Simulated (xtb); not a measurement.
The xtb input:
```
$ xtb mol.xyz --gfn 2 --uhf 1 --opt vtight --json

# file mol.xyz
2

S     -0.04496013    -0.01302675     0.70585012
H     -0.02593604    -0.01042866    -0.65581849
```

Task: What does this run give for the total energy at the end of the optimisation, dipole moment?

Result: 
The total energy at the end of the optimisation is -3.7029 Eh. The dipole moment is 1.46 D.
